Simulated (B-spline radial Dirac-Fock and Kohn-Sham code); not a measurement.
## X-ray form factors of protactinium in several charge states

The computed values come from an atomic code on a B-spline grid: Dirac-Fock orbitals of the configuration average with a finite nucleus.

Configurations: Pa¹⁶⁺ [Xe] 4f14 5d7; Pa¹⁷⁺ [Xe] 4f14 5d6; Pa¹⁸⁺ [Xe] 4f14 5d5; Pa¹⁹⁺ [Xe] 4f14 5d4. The first column is f₀ of Pa¹⁶⁺, the others are differences from it.

```
s (Å⁻¹)   Pa¹⁶⁺  Δ Pa¹⁷⁺  Δ Pa¹⁸⁺  Δ Pa¹⁹⁺
      0  75.000   -1.000   -2.000   -3.000
   0.05  74.718   -0.982   -1.965   -2.949
    0.1  73.885   -0.931   -1.864   -2.800
   0.15  72.541   -0.849   -1.705   -2.565
    0.2  70.746   -0.745   -1.500   -2.263
   0.25  68.578   -0.626   -1.265   -1.916
    0.3  66.125   -0.500   -1.017   -1.547
   0.35  63.477   -0.377   -0.771   -1.181
    0.4  60.721   -0.262   -0.541   -0.837
   0.45  57.935   -0.160   -0.338   -0.532
    0.5  55.185   -0.077   -0.168   -0.275
    0.6  49.984   +0.035   +0.060   +0.076
    0.7  45.360   +0.079   +0.155   +0.228
    0.8  41.361   +0.077   +0.156   +0.236
    0.9  37.920   +0.051   +0.107   +0.166
      1  34.925   +0.020   +0.045   +0.073
    1.1  32.268   -0.005   -0.008   -0.008
    1.2  29.869   -0.022   -0.042   -0.062
    1.4  25.680   -0.029   -0.059   -0.091
    1.6  22.223   -0.018   -0.039   -0.061
```
